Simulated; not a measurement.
Gas-phase reaction R1 + 3 R2 → P1 + 3 P2, each structure at its B3LYP-D3(BJ)/def2-TZVP stationary point, reached from a drawn start (curvature not checked).
P1, B3H5O4 (SMILES B1OBOBO1.O) (charge 0, multiplicity 1, Z-matrix in Å and degrees):
```
B
O 1 1.3804
B 2 1.3706 1 120.11
O 3 1.3761 2 119.81 1 3.18
B 4 1.3761 3 120.30 2 0.44
O 5 1.3707 4 119.81 3 -0.44
H 1 1.1865 2 120.03 3 -179.17
H 3 1.1875 2 120.26 1 -177.33
H 5 1.1875 6 120.25 1 177.34
O 1 2.5314 7 93.37 2 93.91
H 10 0.9637 1 109.28 7 -57.45
H 10 0.9637 11 106.02 1 -117.19
```
R1, B3H8N3O (SMILES B1NBNBN1.O) (charge 0, multiplicity 1):
```xyz
15

B      1.2041    -0.1010    -1.0878
H      2.3093    -0.1235    -1.5319
N      0.5714     1.1304    -0.7282
H      1.0711     1.9908    -0.8851
B     -0.7621     1.2025    -0.2202
H     -1.2790     2.2447     0.0316
N     -1.4399    -0.0392    -0.0126
H     -2.3839    -0.0165     0.3382
B     -0.8695    -1.3064    -0.3541
H     -1.4733    -2.3207    -0.1954
N      0.4546    -1.2975    -0.8839
H      0.8824    -2.1778    -1.1206
O      0.6768     0.2567     2.5991
H      1.1746     0.6202     1.8583
H     -0.1371    -0.0628     2.1926
```
R2: H2O (SMILES O), charge 0, multiplicity 1.
P2: NH3 (SMILES N), charge 0, multiplicity 1.

P less R. No zero-point or thermal terms. One arrangement of each flexible species, with no search for the lowest. No counterpoise correction.

Frozen-core correlation throughout.

Codes used: the program with Gaussian orbitals. All values are computed, each at the level named.

Total energies in hartree:

```tsv
structure	PBE/def2-TZVPPD	r2SCAN/def2-TZVPPD	CCSD(T)/aug-cc-pVDZ
P1	-378.448168	-378.703716	-377.867349
R1	-318.811598	-319.044362	-318.304768
R2	-76.383563	-76.425530	-76.273845
P2	-56.512626	-56.549818	-56.425257
```

**Question.** Work out the reaction energy at each level in kcal/mol (1 hartree = 627.50947 kcal/mol), and say how far PBE/def2-TZVPPD lies from CCSD(T)/aug-cc-pVDZ.

**Answer.** 
- PBE/def2-TZVPPD: 3 × (-56.512626) + (-378.448168) − (-318.811598) − 3 × (-76.383563) = -0.023759 hartree = -14.91 kcal/mol
- r2SCAN/def2-TZVPPD: 3 × (-56.549818) + (-378.703716) − (-319.044362) − 3 × (-76.425530) = -0.032218 hartree = -20.22 kcal/mol
- CCSD(T)/aug-cc-pVDZ: 3 × (-56.425257) + (-377.867349) − (-318.304768) − 3 × (-76.273845) = -0.016817 hartree = -10.55 kcal/mol
PBE/def2-TZVPPD less CCSD(T)/aug-cc-pVDZ: -4.36 kcal/mol. CCSD(T)/aug-cc-pVDZ is the level counted from, the highest shown, and no exact or measured value.
